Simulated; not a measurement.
Reactions of Cl3HSn (`[Cl][SnH]([Cl])[Cl]`).

Computed with an electronic-structure code on PBE0-D4/def2-TZVP structures; ΔE is electronic, products minus reactants. CCSD(T)/CBS is the MP2 limit (def2-TZVPP, def2-QZVPP) plus CCSD(T) − MP2 in def2-TZVPP, frozen cores. This one scheme is used for every species, atoms too. Open shells (•) are unrestricted, without spin–orbit coupling. Spin–orbit coupling would lower the free atoms: a little for Cl. Elements past krypton have def2 core potentials. Bonds to I, In, Se, Sn are less sure, by a few kJ/mol each and by 10 to 20 or more in all where they break to atoms, as the def2 sets lack core-valence functions. Scalar relativity is left out up to krypton. One conformer a species, not always the lowest.

(1) Order these by ΔE at CCSD(T)/CBS, lowest first. (An estimate is asked.)
A. `[Cl][SnH]([Cl])[Cl]` + `[F][InH][I]` → `[Cl][Sn]([Cl])([Cl])[I]` + `[F][InH2]`
B. `[Cl][SnH]([Cl])[Cl]` + `OC(O)[SeH]` → `[Cl][SnH]([Cl])[SeH]` + `OC(O)Cl`
C. `[Cl][SnH]([Cl])[Cl]` + `[SiH3][O][In]([Cl])[O][SiH3]` → tin tetrachloride + `[SiH3][O][InH][O][SiH3]`
D. `[Cl][SnH]([Cl])[Cl]` + `CCCNC` → `C[NH][SnH]([Cl])[Cl]` + `CCCCl`
E. `[Cl][SnH]([Cl])[Cl]` + Cl• → `[Cl][Sn]([Cl])[Cl]`• + HCl

Largest T1 diagnostic: 0.016, for `[F][InH2]`.

## Answers

(1) E (-1.38 eV), B (-0.04 eV), C (+0.17 eV), A (+0.42 eV), D (+0.71 eV).

Wall-clock times of runs on species here (2 to 16 atoms): PBE0-D4/def2-TZVPP single point (15 runs), 0.2 to 18 s each on 2 to 4 threads; PBE0-D4/def2-TZVP vibrational analysis (13 runs), 1.5 s to 8 min each on 2 to 4 threads, plus one NVIDIA H100 GPU for one of the runs. They ran on various Arm Neoverse and Intel Xeon processors (where recorded). Some hosts and some GPUs were shared with other jobs. The program was a development build.
